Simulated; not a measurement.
BeMe(OMe) (C2H6BeO), 10 atoms. Hardware: 4 threads of Arm Neoverse V1 on a shared host.

Correlated methods freeze 3 core orbitals.

(1) How many basis functions does each of these runs have, and roughly what does it cost? RPA@PBE/def2-TZVP, charge 0 singlet, energy, from earlier orbitals; HF/def2-TZVP, charge 0 singlet, energy, from earlier orbitals; r2SCAN-D4/def2-TZVP, charge 1 doublet, relaxation, 18 steps; LC-ωPBE (ω = 0.15 bohr⁻¹)/def2-TZVP, charge 1 doublet at the geometry of the charge 0 singlet, energy, from earlier orbitals; MP2/def2-TZVP, charge 0 singlet, energy, from earlier orbitals; PBE-D4/def2-SVP, charge 0 singlet, energy, from earlier orbitals; r2SCAN-D4/def2-TZVP, charge 0 singlet, frequencies; LC-ωPBE (ω = 0.10 bohr⁻¹)/def2-TZVP, charge 0 singlet, energy, from earlier orbitals; PBE-D4/def2-TZVP, charge 0 triplet at the geometry of the charge 0 singlet, energy, from earlier orbitals; LC-ωPBE (ω = 0.10 bohr⁻¹)/def2-TZVP, charge 1 doublet at the geometry of the charge 0 singlet, energy, from earlier orbitals; LC-ωPBE (ω = 0.30 bohr⁻¹)/def2-TZVP, charge 0 singlet, energy, from earlier orbitals; LC-ωPBE (ω = 0.20 bohr⁻¹)/def2-TZVP, charge 0 singlet, energy, from earlier orbitals.

Results:

(1) Other jobs shared the machine, so times can vary by a factor of up to 3. A dash marks memory too small to be measured apart from the calling script's.

```
                                                                                                                         run  functions  fitting or Cholesky vectors  wall time  peak host memory (GiB)
                                                               HF/def2-TZVP, charge 0 singlet, energy, from earlier orbitals        148                         1072      0.6 s                       –
                                                            PBE-D4/def2-SVP, charge 0 singlet, energy, from earlier orbitals         81                          941      0.8 s                       –
                                        LC-ωPBE (ω = 0.20 bohr⁻¹)/def2-TZVP, charge 0 singlet, energy, from earlier orbitals        148                          916      1.1 s                       –
                                        LC-ωPBE (ω = 0.30 bohr⁻¹)/def2-TZVP, charge 0 singlet, energy, from earlier orbitals        148                          916      1.3 s                       –
                                        LC-ωPBE (ω = 0.10 bohr⁻¹)/def2-TZVP, charge 0 singlet, energy, from earlier orbitals        148                          916      1.4 s                       –
                                                          RPA@PBE/def2-TZVP, charge 0 singlet, energy, from earlier orbitals        148                         1054      3.1 s                       –
                                                              MP2/def2-TZVP, charge 0 singlet, energy, from earlier orbitals        148                         1054      3.4 s                       –
                   PBE-D4/def2-TZVP, charge 0 triplet at the geometry of the charge 0 singlet, energy, from earlier orbitals        148                          916        6 s                       –
LC-ωPBE (ω = 0.15 bohr⁻¹)/def2-TZVP, charge 1 doublet at the geometry of the charge 0 singlet, energy, from earlier orbitals        148                          916        7 s                       –
LC-ωPBE (ω = 0.10 bohr⁻¹)/def2-TZVP, charge 1 doublet at the geometry of the charge 0 singlet, energy, from earlier orbitals        148                          916        9 s                       –
                                                                 r2SCAN-D4/def2-TZVP, charge 1 doublet, relaxation, 18 steps        148                          916       46 s                       –
                                                                          r2SCAN-D4/def2-TZVP, charge 0 singlet, frequencies        148                          916    1.7 min                       –
```
